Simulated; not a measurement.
Abstraction of H: GeH(OH)3 + CIF2 → Ge(OH)3 + CHF2I

Species: GeH(OH)3, singlet; CIF2 `F[C](F)I`, doublet; Ge(OH)3, doublet; CHF2I (difluoroiodomethane) `FC(F)I`, singlet. A radical takes H: the energy is the difference in strength between the Ge–H bond broken and the C–H bond made.

Shapes, held fixed at every level: PBE0-D4/def2-TZVP. Flexible molecules stand in one conformer, not always the lowest. Programs: an electronic-structure code. The zero-point and thermal change to 298 K, harmonic and unscaled (PBE0-D4/def2-TZVP), is +9.9 kJ/mol.

```csv
level,kind,ΔH(298 K) (kJ/mol),less CCSD(T)/def2-TZVPP
r2SCAN-D4/def2-TZVPP,meta-GGA,-51.4,-3.0
PBE0-D4/def2-TZVPP,global hybrid,-54.4,-6.0
r2SCAN0-D4/def2-TZVPP,global hybrid,-45.7,+2.7
wB97X-V/def2-TZVPP,range-separated hybrid,-47.4,+1.0
B2PLYP/def2-TZVPP,double hybrid,-54.4,-6.0
CCSD(T)/def2-SVP,coupled cluster or CI,-39.6,+8.8
CCSD/def2-TZVPP,coupled cluster or CI,-45.7,+2.7
CCSD(T)/def2-TZVPP,coupled cluster or CI,-48.4,0.0
```

The highest level, CCSD(T)/def2-TZVPP, gives ΔH(298 K) = -48.4 kJ/mol; the levels span -54.4 to -39.6. The column of differences is taken from that level and isn't an error. No measured value is set beside it here. Open shells run unrestricted. For atoms past krypton def2 sets carry core potentials with scalar relativity. Relativity is left out for Ge. Outer-core shells of Ge, I are correlated, in sets that cover them unevenly.

Run times: 32 timed runs behind this (inputs of 4 to 8 atoms) needed 1.1 s to 2.5 min of wall time each (median 4.4 s), on 2 to 4 threads (processor not recorded). Of these: PBE0-D4/def2-TZVPP single point (4 runs), 1.1 to 2.5 s each; CCSD(T)/def2-TZVPP single point (4 runs), 42 s to 2.5 min each. This isn't a like-for-like benchmark. The program was a development build.
